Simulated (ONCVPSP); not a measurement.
Th: one change to an ONCV potential, before and after

ONCVPSP 4.0.1 input, shortened (lines: element, Z, core and valence counts, functional; n l f; lmax; l rc ep ncon nbas qcut; lloc lpopt rc5 dvloc0; l nproj debl; icmod fcfact rcfact), PBE, scalar-relativistic:

```
  Th 90.00   13    4        4      upf
    1    0    2.00
    2    0    2.00
    2    1    6.00
    3    0    2.00
    3    1    6.00
    3    2   10.00
    4    0    2.00
    4    1    6.00
    4    2   10.00
    4    3   14.00
    5    0    2.00
    5    1    6.00
    5    2   10.00
    6    0    2.00
    6    1    6.00
    6    2    2.00
    7    0    2.00
    3
    0    2.45    0.00    4    7    6.10
    1    3.20    0.00    3    7    5.30
    2    3.35    0.00    4    8    3.80
    3    3.55    0.20    3    7    2.90
    4    2    2.35    1.00
    0    3    2.20
    1    1    2.40
    2    3    3.50
    3    2    1.60
    3    4.50    1.65
```

In the f channel the program set the typed energies aside and used -0.140, 1.460 Ha.

All-electron outer shells of the reference configuration (PBE, scalar-relativistic, ld1.x):

| shell | level (eV) | outermost node (bohr) | outermost maximum (bohr) |
| --- | --- | --- | --- |
| 6s | -45.89 | 0.81 | 1.42 |
| 6p | -23.33 | 0.93 | 1.67 |
| 7s | -4.41 | 1.82 | 3.53 |
| 6d | -3.08 | 1.13 | 2.43 |

Change: local potential polynomial inside 2.35 bohr (lpopt 2, dvloc0 5.5 Ha).

Cutoffs: the cutoffs (Ha) at which the residual kinetic energy of the hardest occupied pseudo-wave falls to 1 and 0.1 mHa per electron; they do not see the model core or the augmentation charge, which bear on the density cutoff. Errors are all-electron minus pseudo energies relative to the spin-unpolarised reference configuration.

Question: How do hardness, ghosts and transferability respond?

Answer: The potential gets neither clearly harder nor softer (11 Ha and 13 Ha → 11 Ha and 13 Ha); the bound ghost in s disappears; of the 4 tests that both files solve, the error grows in 1 and shrinks in 0 by more than 15 % and 0.3 meV (median size 61.9 → 64.1 meV); the range in which the d phases agree narrows (upper end at the end of the scan → 1.0). In the separable form a ghost depends on how the local part lies against the semilocal potential of the channel, so the choice of the local part can create or remove one.

```csv
quantity,base,changed
"cutoff, loose",11 Ha,11 Ha
"cutoff, tight",13 Ha,13 Ha
bound ghosts,s,none
GHOST(+) flags under 300 eV,none,s at 201.9 eV
"error for 6s2 6p6 6d2 7s1, meV [ΔE 6.89 eV]",-6.8,-6.8
"error for 6s2 6p6 6d2 7s0, meV [ΔE 19.07 eV]",-38,-38
"error for 6s2 6p6 6d1 7s0, meV [ΔE 37.89 eV]",-86,-90
"error for 6s2 6p6 6d2 7s0 7p2, meV [ΔE 6.69 eV]",+96,-121
s: phases at 2.49 bohr within 0.05 rad from the reference energy up to (Ha; the scan ends near 5),to the end of the scan,to the end of the scan
p: phases at 3.25 bohr within 0.05 rad from the reference energy up to (Ha; the scan ends near 5),0.0,0.0
d: phases at 3.39 bohr within 0.05 rad from the reference energy up to (Ha; the scan ends near 5),to the end of the scan,1.0
f: phases at 3.60 bohr within 0.05 rad from the reference energy up to (Ha; the scan ends near 5),0.0,0.0
"rms error of d²Exc/dni dnj with the model core, mHa",2.68,2.68
```

Base: The cutoffs count occupied waves only; projector 2 of the f channel, the hardest unoccupied one, needs 36 Ha at the loose tolerance. Changed file: The cutoffs count occupied waves only; projector 2 of the f channel, the hardest unoccupied one, needs 36 Ha at the loose tolerance. A true bound ghost makes a file unfit for plane-wave use even where its test errors are small: the radial tests pick states by their node count and pass the ghost by.

Of two timed runs behind this, the shorter needed 6.8 s of wall time and the longer 7.1 s, on one thread (processor not recorded).
